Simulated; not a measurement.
## Ligand exchange: In(CH3)2F + C6H4OZr → In(CH3)2(OH) + C6H3FZr

Gas-phase species: In(CH3)2F, singlet; C6H4OZr `C#[C][Zr]([OH])([C]#C)[C]#C`, singlet; In(CH3)2(OH), singlet; C6H3FZr `C#[C][Zr]([F])([C]#C)[C]#C`, singlet. The partners trade F for OH: In–F and Zr–OH bonds give way to In–OH and Zr–F.

Shapes, held fixed at every level: PBE0-D4/def2-TZVP. Flexible molecules stand in one conformer, not always the lowest. Programs: an electronic-structure code. Electronic energies: no zero-point or thermal term.

Estimate ΔE of this reaction.

MP2/def2-TZVPP gives ΔE = +4.6 kJ/mol; the levels span +4.4 to +14.5. The median of the levels is +5.9. No measured value is set beside it here. For atoms past krypton def2 sets carry core potentials with scalar relativity. Outer-core shells of In, Zr are correlated, in sets that cover them unevenly.

```tsv
level	kind	ΔE (kJ/mol)
B3LYP-D4/def2-TZVPP	global hybrid	+5.8
PBE0-D4/def2-TZVPP	global hybrid	+4.4
r2SCAN0-D4/def2-TZVPP	global hybrid	+5.9
wB97M-V/def2-TZVPP	range-separated hybrid	+6.2
MP2/def2-SVP	perturbation theory	+14.5
CCSD/def2-SVP	coupled cluster or CI	+14.4
MP2/def2-TZVPP	perturbation theory	+4.6
```

Cost: 27 timed runs behind this (inputs of 10 to 12 atoms) needed 2.1 s to 5.3 min of wall time each (median 8.5 s), on 2 to 4 threads of AMD EPYC 7R13 or Arm Neoverse V2 (where recorded), plus one NVIDIA H100 GPU for 7 of the runs. Some hosts and some GPUs were shared with other jobs. The program was a development build.
